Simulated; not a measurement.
Values are calculated unless marked as measured or tabulated.
B+, 4 electrons, occupied as [He] 2s2. Level of theory: non-relativistic Kohn-Sham, PBE, spin-polarised, spherical densities, point nucleus (a radial shooting solver on a logarithmic mesh with Libxc functionals).

Normalised radial functions P(r) = r R(r), r in bohr:

```
   r/bohr * 1s, o 2s (the largest magnitude, 1.57, reaches the edge; | marks zero, & curves that meet)
  0.02779                             | o      *
  0.03083                             | o      *
  0.03421                             | o       *
  0.03766                             |  o       *
  0.04179                             |  o        *
  0.04637                             |  o         *
  0.05145                             |  o          *
  0.05664                             |   o          *
  0.06284                             |   o            *
  0.06973                             |   o             *
  0.07737                             |   o              *
  0.08517                             |    o              *
   0.0945                             |    o               *
   0.1049                             |    o                *
   0.1164                             |    o                 *
   0.1281                             |     o                 *
   0.1421                             |     o                  *
   0.1577                             |     o                   *
   0.1736                             |     o                    *
   0.1926                             |     o                    *
   0.2137                             |     o                    *
   0.2371                             |    o                     *
    0.261                             |    o                    *
   0.2896                             |   o                     *
   0.3214                             |   o                    *
   0.3566                             |  o                   *
   0.3925                             | o                   *
   0.4356                             |o                  *
   0.4833                            o|                 *
    0.532                           o |               *
   0.5903                         o   |            *
    0.655                        o    |          *
   0.7268                      o      |        *
      0.8                     o       |      *
   0.8877                   o         |    *
    0.985                  o          |   *
    1.093                 o           |  *
    1.203                o            | *
    1.335                o            |*
    1.481                o            |*
    1.644                o            *
    1.809                o            *
    2.007                 o           *
    2.228                   o         *
    2.452                    o        *
    2.721                      o      *
    3.019                       o     *
     3.35                         o   *
    3.687                          o  *
    4.091                           o *
     4.54                           o *
    5.037                            o*
    5.545                            o*
    6.153                             &
```

1s: eigenvalue -193.57 eV, 0 radial nodes, <r> = 0.329 bohr, 90 % of the charge inside 0.592 bohr. 2s: eigenvalue -19.505 eV, 1 radial node at r = 0.459 bohr, <r> = 1.78 bohr, 90 % of the charge inside 2.78 bohr.

Cost: the run behind this took 0.05 s (wall time) on one thread (processor not recorded).
